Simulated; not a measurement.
Rf6+, 98 electrons, occupied as [Hg] 5f(5/2: 6, 7/2: 7) 6p(1/2: 1, 3/2: 4) (not the ground configuration).

Calculated with a radial shooting solver on a logarithmic mesh with Libxc functionals: Dirac Kohn-Sham, PBE, spin-unpolarised, spherical densities, finite nucleus; Fermi nuclear charge, rms radius 5.95 fm (estimated from 0.836 A^(1/3) + 0.57 fm).

Energy parts (eV):
| part | energy |
|---|---|
| total | -1053181.20 |
| kinetic | 1397117.44 |
| electron-nucleus | -2811198.66 |
| Hartree | 377307.56 |
| exchange-correlation | -16407.54 |

Orbitals (lengths in bohr, moments of r in powers of bohr):
1s1/2: occ. 2; eigenvalue (eV) -157200.1; <r^4> 9.894e-08; small-component weight 1.71e-01
2s1/2: occ. 2; eigenvalue (eV) -30903.56; <r^4> 0.00001250; small-component weight 4.13e-02
2p1/2: occ. 2; eigenvalue (eV) -29994.27; <r^4> 6.793e-06; small-component weight 4.17e-02
2p3/2: occ. 4; eigenvalue (eV) -22802.59; <r^4> 0.00001646; small-component weight 3.32e-02
3s1/2: occ. 2; eigenvalue (eV) -8152.461; <r^4> 0.0004451; small-component weight 1.44e-02
3p1/2: occ. 2; eigenvalue (eV) -7720.927; <r^4> 0.0003663; small-component weight 1.44e-02
3p3/2: occ. 4; eigenvalue (eV) -6011.854; <r^4> 0.0006947; small-component weight 1.19e-02
3d3/2: occ. 4; eigenvalue (eV) -5334.880; <r^4> 0.0004254; small-component weight 1.18e-02
3d5/2: occ. 6; eigenvalue (eV) -5017.395; <r^4> 0.0005050; small-component weight 1.12e-02
4s1/2: occ. 2; eigenvalue (eV) -2277.773; <r^4> 0.008537; small-component weight 5.49e-03
4p1/2: occ. 2; eigenvalue (eV) -2072.939; <r^4> 0.008389; small-component weight 5.40e-03
4p3/2: occ. 4; eigenvalue (eV) -1600.863; <r^4> 0.01468; small-component weight 4.42e-03
4d3/2: occ. 4; eigenvalue (eV) -1279.302; <r^4> 0.01438; small-component weight 4.20e-03
4d5/2: occ. 6; eigenvalue (eV) -1197.609; <r^4> 0.01658; small-component weight 3.98e-03
4f5/2: occ. 6; eigenvalue (eV) -774.0270; <r^4> 0.01468; small-component weight 3.63e-03
4f7/2: occ. 8; eigenvalue (eV) -750.8129; <r^4> 0.01570; small-component weight 3.54e-03
5s1/2: occ. 2; eigenvalue (eV) -598.2340; <r^4> 0.1334; small-component weight 1.97e-03
5p1/2: occ. 2; eigenvalue (eV) -511.1143; <r^4> 0.1508; small-component weight 1.86e-03
5p3/2: occ. 4; eigenvalue (eV) -384.4639; <r^4> 0.2666; small-component weight 1.48e-03
5d3/2: occ. 4; eigenvalue (eV) -257.0652; <r^4> 0.3874; small-component weight 1.25e-03
5d5/2: occ. 6; eigenvalue (eV) -238.4758; <r^4> 0.4540; small-component weight 1.17e-03
5f5/2: occ. 6; eigenvalue (eV) -94.5583; <r^4> 1.491; small-component weight 7.35e-04
5f7/2: occ. 7; eigenvalue (eV) -91.3476; <r^4> 1.647; small-component weight 7.04e-04
6s1/2: occ. 2; eigenvalue (eV) -150.4442; <r^4> 2.695; small-component weight 5.22e-04
6p1/2: occ. 1; eigenvalue (eV) -122.0505; <r^4> 3.780; small-component weight 4.44e-04
6p3/2: occ. 4; eigenvalue (eV) -98.4163; <r^4> 7.056; small-component weight 3.27e-04

The highest occupied level is 5f7/2 at -91.348 eV. The density falls to 0.001 e/bohr^3 at r = 2.86 bohr. Summed over all electrons, <r^2> = 37.34 bohr^2, which gives a Langevin (diamagnetic) susceptibility term of -29.6 x 10^-6 cm^3/mol.

The calculation behind this took 0.26 s of wall time on one thread (processor not recorded).
